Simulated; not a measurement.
Consider the ligand exchange at the Al–C bond: `CB[CH2][AlH2]` + `N[SiH3]` → `[AlH2][NH][SiH3]` + `CBC`.

Gas-phase electronic energies from the program, PBE0-D4/def2-TZVP geometries. CBS: MP2 limit from def2 TZ/QZ plus the TZ coupled-cluster correction, frozen cores. This one scheme is used for every species. Functionals use def2-TZVPP. One conformer a species, not always the lowest.

`CB[CH2][AlH2]`:

Z-matrix (Å, degrees):
```
C
B 1 1.566
H 1 1.093 2 115.1
H 1 1.096 2 111.6 3 124.5
H 1 1.098 2 108.4 3 -120.8
C 2 1.524 1 123.6 3 1.9
H 2 1.206 1 117.8 3 -174.4
Al 6 1.973 2 105.1 1 -88.5
H 6 1.093 2 116.0 1 157.7
H 6 1.097 2 115.0 1 23.4
H 8 1.585 6 120.0 2 -100.7
H 8 1.586 6 119.5 2 81.8
```

`N[SiH3]`:

Cartesian coordinates in Å:
```
N 0.304 -1.014 -0.130
Si -0.288 0.591 0.045
H 0.510 -1.561 0.691
H 0.952 -1.228 -0.871
H -1.412 0.560 1.015
H 0.697 1.601 0.538
H -0.762 1.050 -1.287
```

`[AlH2][NH][SiH3]`:

Z-matrix (Å, degrees):
```
Si
N 1 1.727
H 1 1.490 2 112.2
H 1 1.485 2 107.4 3 -119.7
H 1 1.490 2 112.2 3 120.6
Al 2 1.782 1 129.3 3 119.7
H 2 1.012 1 114.6 3 -60.3
H 6 1.583 2 117.4 1 180.0
H 6 1.580 2 118.1 1 0.0
```

`CBC`:

Cartesian coordinates in Å:
```
C -1.239 -0.494 0.361
B 0.208 -0.485 -0.217
C 1.118 0.778 -0.233
H -1.158 -0.975 1.349
H -1.933 -1.122 -0.204
H -1.678 0.493 0.524
H 0.644 -1.509 -0.678
H 2.175 0.562 -0.059
H 0.793 1.591 0.421
H 1.070 1.162 -1.265
```

CCSD(T)/CBS gives -18.9 kcal/mol.

Another level gave -18.8 kcal/mol. Which?
A. HF/def2-TZVPP
B. r2SCAN0/def2-TZVPP
C. PBE-D4/def2-TZVPP
D. SCS-MP2/def2-TZVPP

B. r2SCAN0 -18.8, PBE-D4 -16.9, HF/def2-TZVPP -22.1, SCS-MP2/def2-TZVPP -20.0 kcal/mol.

Largest T1 diagnostic among the species: 0.011.

From BLYP to BHLYP (50 % exact exchange), in def2-TZVPP and without D4, ΔE moves by −1.2 kcal/mol. At CCSD(T), def2-SVP lies −2.0 kcal/mol from the extrapolated value and def2-TZVPP −0.3 kcal/mol.

CCSD(T)/CBS has its own doubt, a few kJ/mol and more with outer-core shells, so smaller differences from it don't rank the levels.

Wall-clock times of runs on species here (7 to 12 atoms): CCSD(T)/def2-SVP single point (4 runs), 0.3 to 3.9 s each; PBE-D4/def2-TZVPP single point (4 runs), 0.65 to 3 s each; PBE0-D4/def2-TZVPP single point (4 runs), 0.6 to 3.4 s each; PBE0-D4/def2-TZVP relaxation (4 runs), 4 to 56 s each; CCSD(T)/def2-TZVPP single point (4 runs), 3.6 s to 5.4 min each; PBE0-D4/def2-TZVP vibrational analysis (4 runs), 15 s to 2.7 min each. They ran on 2 to 4 threads of various AMD EPYC and Arm Neoverse processors (where recorded). Some hosts were shared with other jobs. The program was a development build.
